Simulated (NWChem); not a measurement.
System meant: C4H14Al2O2; SMILES of its parts [CH3][Al]([CH3])[OH].[CH3][Al]([CH3])[OH]

NWChem input:

```
start job
memory heap 200 mb stack 900 mb global 1100 mb
geometry units angstroms noautoz
  Al     0.000000     1.457356     0.000000
  Al     0.000000    -1.457356     0.000000
  O      0.000000     0.000000     1.201909
  H      0.000000     0.000000     2.169566
  C      1.724315     2.408576     0.000000
  H      1.833650     3.068467    -0.888066
  H      2.588034     1.710622     0.000000
  H      1.833650     3.068467     0.888066
  C     -1.724315     2.408576     0.000000
  H     -1.833650     3.068467    -0.888066
  H     -1.833650     3.068467     0.888066
  H     -2.588034     1.710622     0.000000
  O      0.000000     0.000000    -1.201909
  H      0.000000     0.000000    -2.169566
  C      1.724315    -2.408576     0.000000
  H      1.833650    -3.068467    -0.888066
  H      1.833650    -3.068467     0.888066
  H      2.588034    -1.710622     0.000000
  C     -1.724315    -2.408576     0.000000
  H     -1.833650    -3.068467    -0.888066
  H     -2.588034    -1.710622     0.000000
  H     -1.833650    -3.068467     0.888066
end
basis spherical
  * library def2-svp
end
dft
  xc pbe0
  iterations 4
  semidirect filesize 400000000
  mulliken
end
task dft energy
```

End of the output:

```
    Atom       Charge   Shell Charges
 -----------   ------   -------------------------------------------------------
    1 Al  13    12.49   2.00  1.93  0.50  0.20  5.81  0.97  0.57  0.51
    2 Al  13    12.49   2.00  1.93  0.50  0.20  5.81  0.97  0.57  0.51
    3 O    8     8.16   1.97  0.86  0.57  2.74  2.02  0.01
    4 H    1     0.89   0.54  0.16  0.19
    5 C    6     6.34   1.96  0.59  0.36  1.87  1.52  0.04
    6 H    1     0.96   0.62  0.27  0.07
    7 H    1     0.96   0.62  0.27  0.07
    8 H    1     0.96   0.62  0.27  0.07
    9 C    6     6.34   1.96  0.59  0.36  1.87  1.52  0.04
   10 H    1     0.96   0.62  0.27  0.07
   11 H    1     0.96   0.62  0.27  0.07
   12 H    1     0.96   0.62  0.27  0.07
   13 O    8     8.16   1.97  0.86  0.57  2.74  2.02  0.01
   14 H    1     0.89   0.54  0.16  0.19
   15 C    6     6.34   1.96  0.59  0.36  1.87  1.52  0.04
   16 H    1     0.96   0.62  0.27  0.07
   17 H    1     0.96   0.62  0.27  0.07
   18 H    1     0.96   0.62  0.27  0.07
   19 C    6     6.34   1.96  0.59  0.36  1.87  1.52  0.04
   20 H    1     0.96   0.62  0.27  0.07
   21 H    1     0.96   0.62  0.27  0.07
   22 H    1     0.96   0.62  0.27  0.07

 center of mass
 --------------
 x =  -0.00000000 y =  -0.00000000 z =  -0.00000000

 moments of inertia (a.u.)
 ------------------
        1938.513363099517          -0.000000000000           0.000000000000
          -0.000000000000         924.494799222276           0.000000000000
           0.000000000000           0.000000000000        2419.779230451051

     Multipole analysis of the density
     ---------------------------------

     L   x y z        total         alpha         beta         nuclear
     -   - - -        -----         -----         ----         -------
     0   0 0 0     -0.000000    -40.000000    -40.000000     80.000000

     1   1 0 0      0.000000      0.000000      0.000000      0.000000
     1   0 1 0     -0.000000     -0.000000     -0.000000      0.000000
     1   0 0 1     -0.000000     -0.000000     -0.000000     -0.000000

     2   2 0 0    -53.731577   -250.143284   -250.143284    446.554992
     2   1 1 0      0.000000      0.000000      0.000000      0.000000
     2   1 0 1      0.000000      0.000000      0.000000      0.000000
     2   0 2 0    -53.336811   -529.259279   -529.259279   1005.181747
     2   0 1 1     -0.000000     -0.000000     -0.000000      0.000000
     2   0 0 2    -38.295797    -88.492052    -88.492052    138.688307

 ------------------------------------------------------------------------
 dft energy failed                                                                                  0
 ------------------------------------------------------------------------
 ------------------------------------------------------------------------
  current input line :
    36: task dft energy
 ------------------------------------------------------------------------
 ------------------------------------------------------------------------
 This type of error is most commonly associated with calculations not reaching convergence criteria
 ------------------------------------------------------------------------
 For more information see the NWChem manual at https://nwchemgit.github.io

0:dft energy failed:Received an Error in Communication
```

**Question.** Find the fault in this run and fix the input.

**Answer.** The run did not converge; its last values are not results. Cause: the SCF was allowed too few iterations. This input runs:
```
start job
memory heap 200 mb stack 900 mb global 1100 mb
geometry units angstroms noautoz
  Al     0.000000     1.457356     0.000000
  Al     0.000000    -1.457356     0.000000
  O      0.000000     0.000000     1.201909
  H      0.000000     0.000000     2.169566
  C      1.724315     2.408576     0.000000
  H      1.833650     3.068467    -0.888066
  H      2.588034     1.710622     0.000000
  H      1.833650     3.068467     0.888066
  C     -1.724315     2.408576     0.000000
  H     -1.833650     3.068467    -0.888066
  H     -1.833650     3.068467     0.888066
  H     -2.588034     1.710622     0.000000
  O      0.000000     0.000000    -1.201909
  H      0.000000     0.000000    -2.169566
  C      1.724315    -2.408576     0.000000
  H      1.833650    -3.068467    -0.888066
  H      1.833650    -3.068467     0.888066
  H      2.588034    -1.710622     0.000000
  C     -1.724315    -2.408576     0.000000
  H     -1.833650    -3.068467    -0.888066
  H     -2.588034    -1.710622     0.000000
  H     -1.833650    -3.068467     0.888066
end
basis spherical
  * library def2-svp
end
dft
  xc pbe0
  iterations 150
  semidirect filesize 400000000
  mulliken
end
task dft energy
```
It converges to -795.41059 Ha (PBE0/def2-SVP).
